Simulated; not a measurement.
## A barrier at the coupled-cluster level

Start structure (TiNH5OF4, singlet), relaxed at PBE0-D4/def2-TZVP:

```json
{"atom": "Ti1", "x (Å)": "-1.1965", "y (Å)": "-0.8241", "z (Å)": "0.1450"}
{"atom": "F2", "x (Å)": "0.4587", "y (Å)": "-1.2485", "z (Å)": "0.8022"}
{"atom": "F3", "x (Å)": "-1.0201", "y (Å)": "-1.6841", "z (Å)": "-1.3682"}
{"atom": "F4", "x (Å)": "-2.0882", "y (Å)": "-1.6890", "z (Å)": "1.3750"}
{"atom": "F5", "x (Å)": "-2.5281", "y (Å)": "0.2742", "z (Å)": "-0.3476"}
{"atom": "H6", "x (Å)": "0.6374", "y (Å)": "1.1228", "z (Å)": "-0.1285"}
{"atom": "N7", "x (Å)": "-0.2544", "y (Å)": "1.1378", "z (Å)": "0.3830"}
{"atom": "H8", "x (Å)": "1.9844", "y (Å)": "-0.5463", "z (Å)": "-0.1698"}
{"atom": "O9", "x (Å)": "2.2572", "y (Å)": "0.2641", "z (Å)": "-0.6235"}
{"atom": "H10", "x (Å)": "-0.8524", "y (Å)": "1.8816", "z (Å)": "0.0427"}
{"atom": "H11", "x (Å)": "-0.0257", "y (Å)": "1.3197", "z (Å)": "1.3552"}
{"atom": "H12", "x (Å)": "2.6276", "y (Å)": "-0.0081", "z (Å)": "-1.4654"}
```

The step: TiF₄ ([F][Ti]([F])([F])[F]) + H₂O + NH₃ → TiNH₂F₃ ([NH2][Ti]([F])([F])[F]) + H₂O + HF (still joined by a long Ti–F bond); bonds formed: F2–H8, H6–O9; dative contacts that become bonds: Ti1–N7; bonds broken: H6–N7, H8–O9; bonds weakened to dative contacts: Ti1–F2. Basis: def2-TZVPP and def2-QZVPP; cores frozen in the correlated methods. Extrapolation: Hartree–Fock as exp(−7.88 √X), correlation as X^−2.97. Energies below are by CCSD(T) at an estimated basis limit (MP2 extrapolated from triple and quadruple zeta, plus CCSD(T) − MP2 in triple zeta).

(1) What are the electronic barrier and the energy of the step, from the start structure to the end structure? (To be estimated.)

T1 diagnostic: at most 0.021. The start structure is not quite a true minimum (one mode of 27i cm⁻¹).

## Answers

(1) The calculation gives: Barrier 1.165 eV; step energy 1.057 eV (uphill); reverse barrier, their difference, 0.108 eV. Barrier and step energy count from the start structure, the reverse barrier from the end structure.

The saddle point: One imaginary mode of 341i cm⁻¹.
| pair | start (Å) | saddle (Å) | end (Å) |
| --- | --- | --- | --- |
| Ti1–N7 | 2.19 | 1.98 | 1.93 |
| F2–H8 | 1.94 | 1.13 | 1.02 |
| H6–O9 | 1.90 | 1.05 | 0.99 |
| Ti1–F2 | 1.83 | 2.08 | 2.21 |
| H6–N7 | 1.03 | 1.60 | 1.95 |
| H8–O9 | 0.97 | 1.21 | 1.40 |

Zero-point energy (harmonic, PBE0-D4): ZPE is 1.998 eV at the start and 1.874 eV at the saddle, so the barrier goes from 1.165 to 1.042 eV.

The step is the kind of exchange with an N–H group that builds nitride films in atomic layer and chemical vapour deposition.

Labels in which every atom is bracketed show which atoms are joined, not bond orders.

For scale, one of the runs: CCSD(T)/def2-TZVPP, 320 basis functions, launched by `dft run in.yaml --threads 4 --pin off --events-out ev --progress --plain --max-ram 66560MiB --backend cuda --devices 0, --max-vram 37GiB`. The run took 31 s on 4 CPU threads of an AMD EPYC 7R13 and a share of one NVIDIA H100 (shared host), with 0.84 GiB of host memory at its peak.
